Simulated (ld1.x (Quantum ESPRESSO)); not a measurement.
## Configuration tests for hafnium (Hf) (PAW)

```json
{
 "Element": "hafnium",
 "Generator": "ld1.x (Quantum ESPRESSO) 7.5",
 "Type": "PAW",
 "Functional": "Wu–Cohen",
 "Relativity": "scalar-relativistic",
 "Frozen core": "[Kr] 4d10 4f14",
 "Valence charge": "12",
 "Reference configuration": "5s2 5p6 5d2 6s1.75 6p0 (charge +0.25)",
 "Partial waves": "5s (bound): rcut 1.75, rcutus 2.05 bohr; 6s (bound): rcut 1.75, rcutus 2.05 bohr; 5p (bound): rcut 2.00, rcutus 2.65 bohr; 6p (bound, empty): rcut 2.00, rcutus 2.65 bohr; 5d (bound): rcut 2.20, rcutus 2.95 bohr; 5d channel at 0.1 Ry: rcut 2.20, rcutus 2.95 bohr",
 "Local potential": "all-electron potential smoothed inside 2.10 bohr (lloc = -1)",
 "Core correction": "a·sin(br)/r model core inside 0.95 bohr",
 "Augmentation charge": "PSQ, inside the norm-conserving radii"
}
```

Energies are relative to the spin-unpolarised reference configuration 5s2 5p6 5d2 6s1.75 6p0; without spin polarisation the order of configurations can differ from experiment. Not all tests gave a result: test run stopped at test 5 of 7 (negative rho).

Its overlap operator is not positive definite in a basis up to 400 Ry (lowest eigenvalue p -4.04), so the file is unfit for use: the generalised eigenproblem breaks down once the basis is large enough, and its test numbers describe a broken file.

```
valence configuration  charge  ΔE all-electron (eV)  error AE − PS (meV)
  5s2 5p6 5d2 6s2 6p0       0                -1.459                 +0.5
  5s2 5p6 5d2 6s1 6p0      +1                 6.562                 -2.7
  5s2 5p6 5d2 6s0 6p0      +2                20.691                  -15
  5s2 5p6 5d3 6s1 6p0       0                 1.147                  -13
```

Levels in the configuration 5s2 5p6 5d2 6s1 6p0:

| level | all-electron (eV) | pseudo (eV) |
| --- | --- | --- |
| 5s | -73.973 | -73.984 |
| 5p | -42.539 | -42.547 |
| 5d | -9.256 | -9.260 |
| 6s | -11.011 | -11.012 |

The ghost test of this file was not conclusive.

The calculation behind this took 2.1 s of wall time on one thread (processor not recorded).
